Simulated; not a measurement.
Results of a calculation; reference values are marked as such.
Species: Cn I. Configuration: [Rn] 5f14 6d9.5 7s2 7p0.5 (fractional occupations, a model configuration). Level of theory: Dirac Kohn-Sham, LDA (Slater exchange, Perdew-Zunger correlation), spin-unpolarised, spherical densities, point nucleus; open shells fill j = l - 1/2 first (a radial shooting solver on a logarithmic mesh with Libxc functionals).

X-ray form factor f0, the Fourier transform of the density (f0(0) = 112):

sin(theta)/lambda (1/angstrom),f0 (electrons)
0.05,110.559
0.1,106.749
0.15,101.626
0.2,96.102
0.25,90.699
0.3,85.634
0.4,76.661
0.5,69.054
0.6,62.565
0.8,52.263
1,44.708
1.25,37.894
1.5,32.816
2,25.022

Time and hardware: the run behind this took 0.24 s of wall time on one thread (processor not recorded).
